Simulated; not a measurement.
Start from `[GeH3][CH2]CBr` and change one atom or group to get `[CH3][Zn][CH2][CH2][GeH3]`.

PBE0-D4/def2-TZVP geometries, multiplicity 1. Each molecule was computed in one conformer, which needn't be the lowest.

Scalar relativity is left out up to krypton.

| property | `[GeH3][CH2]CBr` |
| --- | --- |
| HOMO energy (ωB97M-V/def2-TZVPP) / eV | -10.05 |
| HOMO–LUMO gap (PBE/def2-TZVPP) / eV | 5.39 |
| LUMO energy (B3LYP/def2-TZVPP) / eV | -0.47 |
| HOMO–LUMO gap (B3LYP/def2-TZVPP) / eV | 7.10 |
| HOMO–LUMO gap (ωB97M-V/def2-TZVPP) / eV | 11.75 |
| LUMO energy (ωB97M-V/def2-TZVPP) / eV | 1.70 |

Question: What does the change do to each property? (An estimate is asked.)

Answer: The calculation gave: 
| property | `[CH3][Zn][CH2][CH2][GeH3]` | shift |
| --- | --- | --- |
| HOMO energy (ωB97M-V/def2-TZVPP) / eV | -9.01 | 1.04 |
| HOMO–LUMO gap (PBE/def2-TZVPP) / eV | 4.90 | -0.49 |
| LUMO energy (B3LYP/def2-TZVPP) / eV | -0.36 | 0.11 |
| HOMO–LUMO gap (B3LYP/def2-TZVPP) / eV | 6.28 | -0.82 |
| HOMO–LUMO gap (ωB97M-V/def2-TZVPP) / eV | 10.20 | -1.55 |
| LUMO energy (ωB97M-V/def2-TZVPP) / eV | 1.19 | -0.51 |

With PBE0 the HOMO rises by 0.99 eV and the LUMO rises by 0.10 eV, so the gap narrows by about 0.89 eV. PBE moves the HOMO by 0.83 eV and ωB97M-V by 1.04 eV.

B3LYP here is the variant with VWN-RPA as its local correlation; programs differ in this.

Spin–orbit coupling is left out; it splits and shifts lone-pair levels of the heavy atoms by tenths of an eV.

Positive LUMOs are unbound, so they and the gaps depend on the basis.

Wall-clock times of runs on species here (11 to 15 atoms): PBE0-D4/def2-TZVPP single point (2 runs), 5.5 to 7 s each on 2 threads, plus one NVIDIA H100 GPU for one of the runs; PBE0-D4/def2-TZVP vibrational analysis, 3.3 min on one NVIDIA H100 GPU, with 2 threads. The processor was AMD EPYC 7R13. The hosts and some GPUs were shared, and the program was a development build.
